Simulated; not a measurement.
Reactions of C2H6OSe, SMILES `C[Se]CO`.

Computed with an electronic-structure code on PBE0-D4/def2-TZVP structures; ΔE is electronic, products minus reactants. CCSD(T)/CBS is the MP2 limit (def2-TZVPP, def2-QZVPP) plus CCSD(T) − MP2 in def2-TZVPP, frozen cores. This one scheme is used for every species, atoms too. DFT in def2-TZVPP. Open shells (•) are unrestricted, without spin–orbit coupling. Spin–orbit coupling would lower the free atoms: a little for C, O; clearly for Se. def2 core potentials past Kr. Bonds to As, Se, Sn are less sure, by a few kJ/mol each and by 10 to 20 or more in all where they break to atoms, as the def2 sets lack core-valence functions. Scalar relativity is left out up to krypton. One conformer a species, not always the lowest.

```json
{"reaction": "`C[Se]CO` → 2 C• + 6 H• + O• + Se•", "PBE0-D4 (kJ/mol)": "3566", "HF/CBS(def2) (kJ/mol)": "2518", "CCSD(T)/CBS(def2) (kJ/mol)": "3568"}
{"reaction": "`C[Se]CO` + arsine → `C[Se][AsH2]` + CH₃OH", "PBE0-D4 (kJ/mol)": "-59", "HF/CBS(def2) (kJ/mol)": "-68", "CCSD(T)/CBS(def2) (kJ/mol)": "-57"}
{"reaction": "`C[Se]CO` + `[CH3][SnH3]` → `OC[CH2][SnH3]` + `C[SeH]`", "PBE0-D4 (kJ/mol)": "16", "HF/CBS(def2) (kJ/mol)": "5", "CCSD(T)/CBS(def2) (kJ/mol)": "13"}
{"reaction": "`C[Se]CO` + `[SiH3][SeH]` → `C[Se][Se][SiH3]` + CH₃OH", "PBE0-D4 (kJ/mol)": "-45", "HF/CBS(def2) (kJ/mol)": "-44", "CCSD(T)/CBS(def2) (kJ/mol)": "-43"}
{"reaction": "`C[Se]CO` + PH₃ → `C[Se]P` + CH₃OH", "PBE0-D4 (kJ/mol)": "-45", "HF/CBS(def2) (kJ/mol)": "-52", "CCSD(T)/CBS(def2) (kJ/mol)": "-44"}
{"reaction": "`C[Se]CO` + H₂ → dimethyl selenide + H₂O", "PBE0-D4 (kJ/mol)": "-97", "HF/CBS(def2) (kJ/mol)": "-115", "CCSD(T)/CBS(def2) (kJ/mol)": "-104"}
{"reaction": "`C[Se]CO` + `FBF` → `C[Se]B(F)F` + CH₃OH", "PBE0-D4 (kJ/mol)": "-80", "HF/CBS(def2) (kJ/mol)": "-80", "CCSD(T)/CBS(def2) (kJ/mol)": "-77"}
{"reaction": "`C[Se]CO` + H₂ → `C[SeH]` + CH₃OH", "PBE0-D4 (kJ/mol)": "-42", "HF/CBS(def2) (kJ/mol)": "-75", "CCSD(T)/CBS(def2) (kJ/mol)": "-41"}
{"reaction": "`C[Se]CO` → `[CH2]` (triplet) + `OC[SeH]`", "PBE0-D4 (kJ/mol)": "439", "HF/CBS(def2) (kJ/mol)": "291", "CCSD(T)/CBS(def2) (kJ/mol)": "443"}
{"reaction": "`C[Se]CO` + H₂ → `OC[SeH]` + CH₄", "PBE0-D4 (kJ/mol)": "-63", "HF/CBS(def2) (kJ/mol)": "-83", "CCSD(T)/CBS(def2) (kJ/mol)": "-60"}
```

Largest T1 diagnostic: 0.013, for `FBF`.

Wall-clock times of runs on species here (2 to 12 atoms): PBE0-D4/def2-TZVPP single point (19 runs), 0.05 to 4.1 s each on 2 to 4 threads; PBE0-D4/def2-TZVP relaxation (19 runs), 0.15 to 38 s each on 2 to 4 threads; CCSD(T)/def2-QZVPP single point (8 runs), 0.15 s to 2.5 min each on 2 threads; CCSD(T)/def2-TZVPP single point (19 runs), 0.1 s to 4.2 min each on 2 to 4 threads; MP2/def2-QZVPP single point (11 runs), 4.7 to 27 s each on 2 to 4 threads; PBE0-D4/def2-TZVP vibrational analysis (17 runs), 0.15 s to 3 min each on 2 to 4 threads. They ran on various AMD EPYC, Arm Neoverse and Intel Xeon processors (where recorded). Some hosts were shared, and the program was a development build.
